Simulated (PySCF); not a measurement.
propylene carbonate (C4H6O3), singlet, geometry from GFN2-xTB, atoms displaced at random by about 0.08 Å a coordinate.

Here is a job for PySCF.
```python
from pyscf import gto, scf, dft

mol = gto.M(
    atom='''
C     2.33761608   -0.23830567    0.10270379
C     1.02621803   -0.26961096   -0.61544777
C    -0.02302358   -1.37960148   -0.07528256
O    -1.15430859   -0.76359996    0.17982180
C    -0.93964149    0.59419901    0.14306188
O    -1.82290932    1.40265139    0.34862796
O     0.14139063    0.95699751   -0.32752932
H     1.93539263   -0.08794589    1.31416078
H     2.92493999    0.66894126    0.05740996
H     2.69743944   -1.02044722    0.32548033
H     1.35732221   -0.40241243   -1.51120382
H    -0.30546119   -2.17774029   -0.85462677
H     0.37581393   -2.00125672    0.68293202
''',
    basis='sto-3g',
    verbose=4,
)

mf = dft.RKS(mol)
mf.xc = 'r2scan'
mf.kernel()
g = mf.nuc_grad_method()
grad = g.kernel()
```

Problem. What does this run give for the Mulliken (on the basis functions themselves) charges in atom order, dipole moment, number of basis functions, HOMO energy?

Solution. 
```yaml
Mulliken (on the basis functions themselves) charges in atom order: C1 -0.28, C2 -0.01, C3 -0.04, O4 -0.20, C5 0.33, O6 -0.24, O7 -0.17, H8 0.05, H9 0.12, H10 0.14, H11 0.13, H12 0.08, H13 0.09
dipole_moment: 4.12 D
number_of_basis_functions: 41
HOMO energy: -3.01 eV
```
